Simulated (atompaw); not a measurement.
# Building the PAW (atompaw) potential for Bk (LDA (PW92), scalar-relativistic).

The input file (atompaw 4.2.0.5):

```
Bk 97
LDA-PW scalarrelativistic loggrid 2001 logderivrange -6 5 276
7 7 6 5 0 0
7 1 0
6 2 0
5 3 9
0 0 0
c
c
c
c
c
v
v
c
c
c
c
v
v
c
c
c
v
c
v
3
3.00 2.35 2.65 2.25
n
n
y
0.25
n
y
0.45
n
custom polynom vanderbiltortho besselshape
4 0.5 ultrasoft
1.70
1.80
2.30
2.75
3.00
3.00
1.05
1.05
PWSCFOUT
UPFDX 0.0125d0 UPFXMIN -7.d0 UPFZMESH 97.d0
END
```

Command:

```bash
atompaw < Bk.input > Bk.log
```

Resulting log (summary file):

```
[... start of the log left out ...]
         rc =    3.0128780282955314
        irc =         1530
   rc_shape =    2.3613152273988955
    rc_vloc =    2.6580064059947373
    rc_core =    2.2647070014892208
   Vloc: Non norm-conserving form with l= 4;e=   5.0000E-01
   Projector type: polynomial pseudization + Vanderbilt ortho.
   Bessel compensation charge shape zeroed at   2.3613E+00

 Number of basis functions     8
 No.   n  nodes  l      Energy         Cp coeff         Occ
  1    6    5    0   -0.4022053E+01 -0.3695174E+01  0.2000000E+01
  2    7    6    0   -0.3040941E+00  0.6828124E+01  0.2000000E+01
  3    6    4    1   -0.1758809E+01 -0.4165685E+01  0.6000000E+01
  4    7    5    1   -0.6994608E-01  0.1127305E+03  0.0000000E+00
  5    6    3    2   -0.7916916E-01  0.3407429E+03  0.0000000E+00
  6  999    4    2    0.2500000E+00  0.3654040E+02  0.0000000E+00
  7    5    1    3   -0.2746058E+00 -0.8548926E+02  0.9000000E+01
  8  999    2    3    0.4500000E+00 -0.1547815E+03  0.0000000E+00

 Eigenvalues of overlap operator (in the basis of projectors):
    1       -1.80288801E+00
    2        2.53621230E-01
    3        4.68739849E-01
    4        1.02482163E+00
    5        6.23081966E+01
    6        1.12267614E+03
    7        2.13739146E+03
    8        8.60926380E+03

The overlap operator has at least one negative eigenvalue!
It might be not positive definite...
Program is stopping.
This probably means that your projectors are too similar
or that your PAW basis is incomplete.
Advice: try to change your input parameters (f.i. : reference energies).
```

The run stopped because the overlap operator built from these waves and projectors is not positive definite.

The run took about 11 s on one core of a shared server CPU.
